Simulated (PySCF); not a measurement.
Two species compared at the same levels of theory.

First species: C₉H₇N.
SMILES: `c1ccc2ncccc2c1`

Second species: C9H7N.
InChI=1S/C9H7N/c1-2-3-4-7-10-8-5-6-9-10/h1,5-6,8-9H,7H2

Levels: CAM-B3LYP/def2-SVPD for dipole moment, HOMO energy, LUMO energy, HOMO–LUMO gap, static isotropic polarisability and electronic spatial extent ⟨r²⟩ about the centre of nuclear charge; TDDFT CAM-B3LYP/def2-SVPD for lowest singlet excitation; PBE0-D3(BJ)/def2-SVP for rotational constant A and rotational constant C. Geometries: PBE0-D3(BJ)/def2-SVP. Each structure is a single optimised conformer of the isolated species, non-relativistic unless stated; the electronic structure was computed with PySCF and density fitting.

The conformers computed, where there is a choice (atom-mapped SMILES and torsion angles):
- `[CH:1]#[C:2][C:3]#[C:4][CH2:5][n:6]1[cH:7][cH:8][cH:9][cH:10]1`: C4–C5–N6–C7 86°

(1) Which has the higher static isotropic polarisability?

(2) Which of the two has the higher HOMO energy, and by how much?

(3) Which has the higher HOMO–LUMO gap?

(4) Which of the two has the higher LUMO energy, and by how much?

(5) Which has the higher rotational constant C?

(6) Which of the two has the higher rotational constant A, and by how much?

(7) Which has the higher dipole moment?

(8) Which has the higher ⟨r²⟩?

Answers

(1) The second: 115.7 au against 110.8 au, a difference of 4.9 au.

(2) The second: -7.52 eV against -7.98 eV, a difference of 0.46 eV.

(3) The second: 7.63 eV against 7.36 eV, a difference of 0.27 eV.

(4) The second: 0.11 eV against -0.62 eV, a difference of 0.73 eV.

(5) The first: 0.907 GHz against 0.558 GHz, a difference of 0.349 GHz.

(6) The second: 3.583 GHz against 3.156 GHz, a difference of 0.427 GHz.

(7) The first: 2.12 D against 1.60 D, a difference of 0.52 D.

(8) The second: 1999 bohr² against 1251 bohr², a difference of 748 bohr².

On the first: S1 lies 2.80 eV below the HOMO–LUMO gap; its leading configuration is HOMO−2→LUMO, weight 0.92.

On the second: The principal polarisabilities are 90.3, 90.9 and 165.9 au; their mean is the isotropic value. The dipole matches unit charges of opposite sign 0.33 Å apart (1 e·Å = 4.8032 D).

Wall time of the runs with 17 atoms in the input: PBE0-D3(BJ)/def2-SVP geometry optimisation (2 runs), 43 to 63 s each; TDDFT CAM-B3LYP/def2-SVPD (2 runs), 55 s to 6.6 min each. They ran on one thread (processor not recorded). This isn't a like-for-like benchmark.
